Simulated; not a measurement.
## Molecular dynamics of BH$_{7}$O$_{2}$Si$_{2}$

Input file:

```yaml
crystal:
  periodic: [false, false, false]
  atoms:
    - { symbol: O, position_ang: [0.58758, -0.017312, 3.335538] }
    - { symbol: Si, position_ang: [1.117575, 0.048362, 1.670755] }
    - { symbol: B, position_ang: [-0.387962, -0.023641, 0.30456] }
    - { symbol: O, position_ang: [0.00432, -0.085765, -1.000856] }
    - { symbol: Si, position_ang: [-0.766679, -0.172665, -2.56818] }
    - { symbol: H, position_ang: [-0.008928, 0.657188, 3.700951] }
    - { symbol: H, position_ang: [1.961895, 1.285666, 1.429484] }
    - { symbol: H, position_ang: [2.014197, -1.149203, 1.545408] }
    - { symbol: H, position_ang: [-1.560627, -0.013838, 0.580374] }
    - { symbol: H, position_ang: [-0.342656, 1.038018, -3.337431] }
    - { symbol: H, position_ang: [-2.259683, -0.20029, -2.394278] }
    - { symbol: H, position_ang: [-0.282233, -1.421719, -3.232426] }
basis:
  gaussian: { orbitals: "6-31G" }
hamiltonian:
  xc: b3lyp
  dispersion: d4
md:
  timestep: 3.0
  n_steps: 40
  ensemble: nvt_nose_hoover
  temperature: 500.0
  initial_velocities: maxwell_boltzmann
  seed: 772470
scf:
  lower_state_search: "off"
```

Run as:

```bash
$ dft run input.yaml --threads 1 --pin off --max-ram 2048MiB --backend cpu --events-out ev --progress --plain --runs-dir out
```

It starts from a relaxed structure.

Output, in part (step lines, the closing report, with atoms numbered from 0):

```
md step     0: t =     0.00 fs  T =   500.0 K  F+E_penalty+E_count = -20638.85562031 eV  E_kin = 0.646300 eV  conserved = -20638.20932031 eV  (15 SCF iters)
[... lines left out ...]
Total energy: -20631.48786988 eV, -758.1931946933 hartree
Atom 0 at     1.696600    -1.337974     2.481042 Å, force    -0.127113    -1.927662     1.094220 eV/Å
Atom 1 at     1.599168    -0.044832     1.506039 Å, force     0.272678     1.831139    -0.687056 eV/Å
Atom 2 at    -0.224528    -0.033912     0.362910 Å, force    -0.273560    -0.012774     0.240700 eV/Å
Atom 3 at    -0.295829     0.020991    -0.952659 Å, force     0.090473    -0.163642     0.053799 eV/Å
Atom 4 at    -0.785149    -0.241441    -2.606349 Å, force    -0.201502     0.080401    -0.228132 eV/Å
Atom 5 at   -28.268812    23.636641    21.180070 Å, force     0.000544    -0.000450    -0.000380 eV/Å
Atom 6 at     1.329311     1.235555     2.285944 Å, force    -0.149651     0.162289    -0.142061 eV/Å
Atom 7 at     2.805173     0.172983     0.645402 Å, force     0.092187     0.041774    -0.426619 eV/Å
Atom 8 at    -1.146042    -0.041660     1.136838 Å, force    -0.016930    -0.005302    -0.186739 eV/Å
Atom 9 at    -0.105702     0.817247    -3.415364 Å, force    -0.031788    -0.018036     0.070960 eV/Å
Atom 10 at    -2.298394    -0.128964    -2.741468 Å, force     0.420010    -0.053278     0.155064 eV/Å
Atom 11 at    -0.288278    -1.605891    -2.974695 Å, force    -0.075349     0.065541     0.056245 eV/Å
Dipole moment:     0.630541    -0.687808    -2.323522 e Å
```

The steps, from the saved trajectory:

```csv
time (fs),T (K),potential energy less start (eV),conserved less start (meV/atom)
0,500,0.000,0.00
3,343,0.338,11.21
6,243,0.696,30.24
9,197,0.548,12.95
12,132,0.862,32.15
15,316,0.323,6.86
18,230,0.454,8.37
21,333,0.325,8.51
24,340,0.476,21.70
27,257,1.268,78.58
30,647,0.447,51.78
33,32412,8.313,4166.73
36,131099,8.211,16659.75
39,85983,8.945,16668.02
42,62221,8.546,16658.84
45,45336,8.198,16655.66
48,32290,8.311,16658.48
51,23290,8.332,16656.32
54,17118,8.449,16657.15
57,12881,8.477,16656.94
60,9918,8.428,16655.99
63,7787,8.375,16656.72
66,6293,8.187,16655.87
69,5207,7.960,16655.48
72,4361,7.760,16654.65
75,3633,7.672,16653.95
78,2974,7.724,16654.17
81,2439,7.802,16655.31
84,2120,7.701,16654.62
87,1915,7.527,16653.60
90,1702,7.432,16653.36
93,1459,7.437,16653.36
96,1214,7.510,16654.07
99,1043,7.524,16653.76
102,923,7.509,16653.88
105,849,7.452,16653.61
108,793,7.386,16653.16
111,714,7.373,16653.42
114,636,7.368,16653.13
117,556,7.390,16653.60
120,512,7.368,16653.41
```

All steps were run. The conserved energy changed by up to 17000 meV per atom, so the integration failed: the time step of 3 fs is too long for the fastest motions that this run met, and the later frames carry no physical meaning.

Parted: O1–H6 0.97 → 43.26 Å. It ends as BH6O2Si2 + H. Pairs count as bonded within 1.25 times the sum of covalent radii (0.12 Å more for H–H).

Last frame:

```xyz
12
Properties=species:S:1:pos:R:3
O 1.697 -1.338 2.481
Si 1.599 -0.045 1.506
B -0.225 -0.034 0.363
O -0.296 0.021 -0.953
Si -0.785 -0.241 -2.606
H -28.269 23.637 21.180
H 1.329 1.236 2.286
H 2.805 0.173 0.645
H -1.146 -0.042 1.137
H -0.106 0.817 -3.415
H -2.298 -0.129 -2.741
H -0.288 -1.606 -2.975
```

Time of the run: 110 s on 1 thread of Arm Neoverse V2, on a shared host, peak memory 0.13 GiB.
